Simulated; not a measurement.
Q: Successive ionisation energies (eV) of one element, from differences of total energies of ions in their ground configurations, starting at charge 55: 3219.3, 3311.7, 3743.7, 3828.1, 3913.1. All-electron calculation, Dirac Kohn-Sham, PBE, spin-unpolarised, spherical densities, finite nucleus; open shells fill j = l - 1/2 first; Fermi nuclear charge, rms radius 5.95 fm (estimated from 0.836 A^(1/3) + 0.57 fm). Program: a radial shooting solver on a logarithmic mesh with Libxc functionals. Which element is it?

A: Lawrencium (Z = 103). The first species listed is Lr55+ in [Kr] 4d10 4f2, the last Lr59+ in [Kr] 4d8.

Cost: 6 timed runs behind this needed 0.11 to 3.6 s of wall time each (median 0.12 s), on one thread (processor not recorded).
